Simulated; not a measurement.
A made-up structure of C$_{2}$H$_{4}$BS (charge -1), closed shell:

```tsv
atom	x (Å)	y (Å)	z (Å)
C1	-2.3305	-0.5064	-0.4500
B2	-1.0453	-0.7851	-0.3186
S3	0.7001	-1.1716	-0.1417
C4	1.4009	0.4444	0.2998
H5	-3.3726	-0.2865	-0.5579
H6	1.2108	1.1698	-0.4932
H7	2.4803	0.3250	0.4347
H8	1.4691	-2.2924	-0.0965
```

It is relaxed with PBE-D4/def2-SVPD and then PBE0-D4/def2-TZVPD. Atoms count as bonded within 1.22 times the sum of their covalent radii (H–H: 0.88 Å). The end point is not checked to be a true minimum.

Task: Does its bonding change? (Judge from chemistry; the calculation decides.)

Result: Computed: No: no bond forms or breaks.

Where it ends: The first stage lowers the energy by 1.73 eV in 12 steps. It ends as C₂H₄BS ([CH][B][SH][CH2]), total charge -1:
```xyz
8
angstrom
C -2.3251 -0.6543 -0.4462
B -1.0538 -0.7121 -0.1214
S 0.6679 -0.9664 0.3683
C 1.5732 0.4508 0.2325
H -3.3598 -0.5809 -0.7092
H 1.5353 0.9621 -0.7253
H 2.5550 0.3366 0.6869
H 0.9204 -1.9386 -0.6089
```

Labels in which every atom is bracketed show which atoms are joined, not bond orders.

For scale, one of the runs: PBE0-D4/def2-TZVPD relaxation, 193 basis functions, launched by `dft run in.yaml --threads 2 --pin off --events-out ev --progress --plain --max-ram 4352MiB`. Hardware: 2 CPU threads of an AMD EPYC 9R45, shared host. Wall time about 16 s.
